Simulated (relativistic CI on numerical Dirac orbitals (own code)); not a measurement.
**Db²⁸⁺: computed level list**

These numbers are calculated, not measured: Dirac-Coulomb-Breit CI, orbitals from a KLI potential per configuration, model QED (radiative potential, 1s self-energy scaled to tabulated hydrogen-like ionisation energies), unscaled Slater integrals (own radial code, finite nucleus).

Configurations in the expansion (outside the closed core [Kr] 4d10 4f14): 5s2 5p6 5d9, 5s2 5p6 5d8 5f, 5s2 5p5 5d10, 5s2 5p6 5d8 6s, 5s2 5p6 5d8 5g, 5s2 5p5 5d9 5f, 5s 5p6 5d10, 5s2 5p6 5d8 6p, 5s2 5p6 5d7 5f 6s, 5s2 5p5 5d9 5g, 5s2 5p6 5d7 6s 6p, 5s 5p6 5d9 5f, 5s2 5p6 5d8 6d, 5s2 5p5 5d9 6s, 5s2 5p6 5d7 6s2, 5s2 5p6 5d6 5f 6s2, 5s2 5p6 5d6 5g 6s2, 5s2 5p5 5d7 5f 6s2. Double excitations out of closed p, d and f shells are left out; levels of such configurations are missing from the list, as are those of other unlisted configurations, and high levels can miss mixing partners.

The lowest level is 5s2 5p6 5d9 2D_5/2, with 100 % of that term; Hund's rules for 5s2 5p6 5d9 give 2D with J = 5/2, in agreement.

| No. | Configuration | Term | J | E (eV) | % | Landé g | Lifetime (s) |
| --- | --- | --- | --- | --- | --- | --- | --- |
| 1 | 5s2 5p6 5d9 | 2D | 5/2 | 0.000 | 100 | 1.197 |  |
| 2 | 5s2 5p6 5d9 | 2D | 3/2 | 24.361 | 100 | 0.796 | 8.20e-06 |
| 3 | 5s2 5p5 5d10 | 2P° | 3/2 | 164.527 | 59 | 1.395 | 1.14e-10 |
| 4 | 5s2 5p6 5d8 5f | 4F° | 5/2 | 167.273 | 28 | 1.146 | 1.94e-09 |
| 5 | 5s2 5p6 5d8 5f | 4F° | 7/2 | 168.387 | 46 | 1.184 | 9.70e-09 |
| 6 | 5s2 5p6 5d8 5f | 4D° | 3/2 | 169.672 | 24 | 1.317 | 9.64e-11 |
| 7 | 5s2 5p6 5d8 5f | 2I° | 13/2 | 170.382 | 41 | 1.075 |  |
| 8 | 5s2 5p6 5d8 5f | 4G° | 9/2 | 170.720 | 36 | 1.148 | 1.76e-04 |
| 9 | 5s2 5p6 5d8 5f | 2F° | 5/2 | 170.793 | 37 | 1.122 | 4.42e-10 |
| 10 | 5s2 5p6 5d8 5f | 4H° | 11/2 | 171.784 | 40 | 1.116 | 1.25e-02 |
| 11 | 5s2 5p6 5d8 5f | 2G° | 7/2 | 173.151 | 29 | 1.119 | 1.83e-09 |
| 12 | 5s2 5p6 5d8 5f | 2D° | 3/2 | 173.590 | 49 | 0.931 | 4.21e-10 |
| 13 | 5s2 5p6 5d8 5f | 4I° | 15/2 | 174.213 | 84 | 1.177 | 2.58e-03 |
| 14 | 5s2 5p6 5d8 5f | 2P° | 1/2 | 174.699 | 44 | 1.243 | 1.29e-09 |
| 15 | 5s2 5p6 5d8 5f | 2H° | 9/2 | 174.883 | 33 | 1.077 | 3.00e-05 |
| 16 | 5s2 5p6 5d8 5f | 2G° | 9/2 | 175.293 | 44 | 1.089 | 3.57e-05 |
| 17 | 5s2 5p6 5d8 5f | 4H° | 13/2 | 175.741 | 69 | 1.178 | 1.75e-03 |
| 18 | 5s2 5p6 5d8 5f | 2P° | 1/2 | 175.798 | 52 | 0.470 | 7.08e-10 |
| 19 | 5s2 5p6 5d8 5f | 2F° | 7/2 | 177.427 | 46 | 1.100 | 1.80e-09 |
| 20 | 5s2 5p6 5d8 5f | 2H° | 11/2 | 177.803 | 47 | 1.150 | 4.23e-04 |
| 21 | 5s2 5p6 5d8 5f | 2F° | 5/2 | 179.454 | 39 | 1.030 | 6.69e-09 |
| 22 | 5s2 5p6 5d8 5f | 2G° | 9/2 | 180.394 | 44 | 1.144 | 2.46e-04 |
| 23 | 5s2 5p6 5d8 5f | 4G° | 11/2 | 181.944 | 49 | 1.160 | 3.15e-04 |
| 24 | 5s2 5p6 5d8 5f | 2P° | 3/2 | 182.805 | 33 | 1.301 | 9.46e-12 |
| 25 | 5s2 5p6 5d8 5f | 2F° | 5/2 | 182.946 | 34 | 0.994 | 1.96e-09 |
| 26 | 5s2 5p6 5d8 5f | 2D° | 3/2 | 183.437 | 34 | 1.222 | 1.22e-11 |
| 27 | 5s2 5p6 5d8 6s | 4F | 9/2 | 184.235 | 87 | 1.301 | 2.97e-07 |
| 28 | 5s2 5p6 5d8 5f | 4G° | 7/2 | 185.140 | 34 | 1.065 | 4.38e-12 |
| 29 | 5s2 5p6 5d8 5f | 4F° | 5/2 | 185.727 | 27 | 1.113 | 3.95e-12 |
| 30 | 5s2 5p6 5d8 6s | 2F | 7/2 | 186.278 | 59 | 1.126 | 2.06e-08 |
| 31 | 5s2 5p6 5d8 5f | 2F° | 7/2 | 187.001 | 45 | 1.156 | 1.92e-10 |
| 32 | 5s2 5p6 5d8 6s | 2D | 5/2 | 187.308 | 47 | 1.357 | 6.12e-08 |
| 33 | 5s2 5p6 5d8 6s | 2D | 3/2 | 188.290 | 51 | 0.999 | 2.51e-08 |
| 34 | 5s2 5p6 5d8 5f | 4F° | 3/2 | 190.167 | 78 | 0.522 | 6.89e-09 |
| 35 | 5s2 5p6 5d8 5f | 4D° | 1/2 | 192.074 | 47 | 1.137 | 1.26e-07 |
| 36 | 5s2 5p6 5d8 5f | 4F° | 5/2 | 192.474 | 38 | 0.896 | 1.82e-10 |
| 37 | 5s2 5p6 5d8 6s | 2S | 1/2 | 193.598 | 49 | 2.068 | 3.37e-08 |
| 38 | 5s2 5p6 5d8 5f | 4I° | 11/2 | 193.771 | 62 | 0.973 | 6.76e-06 |
| 39 | 5s2 5p6 5d8 5f | 4D° | 3/2 | 193.836 | 39 | 1.092 | 3.98e-10 |
| 40 | 5s2 5p6 5d8 5f | 4H° | 9/2 | 194.101 | 44 | 1.023 | 6.59e-06 |
| 41 | 5s2 5p6 5d8 5f | 4H° | 7/2 | 194.570 | 33 | 0.930 | 1.85e-10 |
| 42 | 5s2 5p6 5d8 5f | 2K° | 13/2 | 195.667 | 78 | 0.965 | 2.34e-05 |
| 43 | 5s2 5p6 5d8 5f | 2G° | 9/2 | 196.626 | 35 | 1.019 | 1.03e-05 |
| 44 | 5s2 5p6 5d8 5f | 2D° | 5/2 | 196.871 | 43 | 1.075 | 2.94e-09 |
| 45 | 5s2 5p6 5d8 5f | 4D° | 1/2 | 197.018 | 52 | 1.106 | 6.15e-10 |

Energies count from the lowest computed level; ° marks odd parity; lifetimes are radiative, by E1, M1, E2, M2, E3 decay to levels of this space only; some are left blank where a channel outside the calculation adds to the decay or the decay crosses a small, uncertain gap.

The mean weight of the leading LS term, summed over parents, in these 45 levels is 49 %, and that of the leading jj configuration (from the same eigenvectors) 86 %, so jj coupling describes them better and the LS labels are nominal.

At this charge energies of transitions that change n are usually good to better than 1 %, and those within a shell (Δn = 0) to a few per cent.

LS names give the leading component of a level, which can be under half, so a name can repeat, a term be missing and a line seem to break the LS rules.

Timing: the calculation behind this took 2.5 s on one thread of Arm Neoverse V2. The host was shared with other jobs, which can slow a run.
